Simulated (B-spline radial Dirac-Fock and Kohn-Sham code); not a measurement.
**Levels of muonic ²⁴⁷Bk**

Nucleus: ²⁴⁷Bk, uniformly charged sphere, rms radius 5.8153 fm (empirical formula).

These are calculated numbers from a radial atomic solver; the model is the Dirac equation of a negative muon with reduced mass in the field of a spherical finite nucleus, with the Uehling potential to all orders; nuclear polarisation, deformation, hyperfine structure, self-energy, higher-order vacuum polarisation, relativistic recoil and electron screening are left out. For strongly deformed nuclei the low levels mix with nuclear rotations, which this model lacks.

| level | binding (keV) | point nucleus, no QED (keV) | vacuum polarisation (keV) | ⟨r⟩ (fm) |
| --- | --- | --- | --- | --- |
| 1s1/2 | 13100 | 31010 | 79.856 | 7.8 |
| 2s1/2 | 4729 | 8060 | 25.664 | 21.8 |
| 2p1/2 | 6575 | 8060 | 44.684 | 13.4 |
| 2p3/2 | 6316 | 6836 | 41.490 | 14.1 |
| 3s1/2 | 2371 | 3437 | 10.492 | 43.8 |
| 3p1/2 | 2947 | 3437 | 15.388 | 32.9 |
| 3p3/2 | 2883 | 3071 | 14.753 | 33.6 |
| 3d3/2 | 3072 | 3071 | 16.600 | 26.0 |
| 3d5/2 | 2991 | 2982 | 15.308 | 27.0 |

Problem. By how much does the finite nuclear size lower the 1s binding energy?

Solution. By 17990 keV, 58.02 % of the point-nucleus value (point value plus vacuum polarisation less the binding energy). The 1s orbit has ⟨r⟩ = 7.8 fm.
